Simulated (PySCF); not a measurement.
An unknown shows these calculated signals:

$^{1}$H NMR (500 MHz, computed): δ 3.19 (m, 1H), 2.76 (m, 1H), 2.65 (m, 1H), 2.51 (m, 1H), 2.46 (m, 1H), 2.43 (m, 1H), 2.36 (m, 1H), 2.26 (m, 1H), 1.99 (m, 1H).

$^{13}$C{$^{1}$H} NMR (computed): δ 161.9 (C, ddd, J = 366.5, 349.1, 48.2 Hz), 135.6 (C, ddd, J = 301.5, 53.7, 15.6 Hz), 40.3 (CH, d, J = 4.9 Hz), 33.2 (CH, ddd, J = 21.6, 3.9, 3.1 Hz), 32.1 (CH), 31.4 (CH2, d, J = 2.7 Hz), 29.6 (CH2), 22.7 (CH2).

Computed data (PySCF): shielding tensors at PBE0/pcSseg-1 (GIAO), coordinates at the PBE0-D3(BJ)/def2-SVP level, J couplings at B3LYP/pcJ-1 (spin–dipole term only in couplings to heteroatoms). No relativistic terms, single conformer, in vacuum.

Referencing at the same level of theory: TMS for $^{1}$H (σ = 31.27 ppm), $^{13}$C (σ = 184.41 ppm).

Question: Which of these does the molecule contain: a non-aromatic C=C double bond, a benzene ring, a ketone, a C≡C triple bond?

Answer: 
- A non-aromatic C=C double bond: yes.
- A benzene ring: no.
- A ketone: no.
- A C≡C triple bond: no.

The data belong to `InChI=1S/C8H9F3/c9-7(8(10)11)6-3-4-1-2-5(4)6/h4-6H,1-3H2/t4-,5-,6+/m0/s1`; they needn't prove each group on their own.

Carbon signals by region: 1 in the far downfield region (above 160 ppm), 1 in the sp2 and nitrile region (100–160 ppm), 6 below 50 ppm. Above 160 ppm: 161.9, fully substituted alkene carbon.

C–F couplings over four or more bonds (about 3 Hz to the para carbon of a fluoroarene) are left out. Common functionals overestimate the size of one-bond C–F couplings by tens of Hz; these are unscaled. Splittings below 1 Hz are ignored in the labels, and close J values are merged. Unscaled 3J(H,H) at this level run about 10 % above measured values. Shifts are as computed. Against solution values, carbons near 30 ppm lie about +2 ppm off and those near 130 ppm about +5 ppm (rms about the fit 1.9 ppm; single classes can miss by 10 ppm). Of 1328 compounds with measured shifts, 309 miss one by over three times the rms of a fit or turn the order of signals round; such compounds aren't used in these exercises. Signals without a measured value on file couldn't be tested in this way; 1H shifts scatter by 0.2 ppm about their fit, and single ones miss by 0.5 ppm. 3J across rotatable bonds or in flexible rings reflects this conformer alone.

Wall time of the runs with 20 atoms in the input: PBE0/pcSseg-1 NMR shielding, 37 s; B3LYP/pcJ-1 indirect spin-spin coupling, 2 min. They ran on 2 threads of Intel Xeon Platinum 8259CL. The times give a sense of scale, and aren't a controlled comparison. The hosts were shared, so the times are rough.
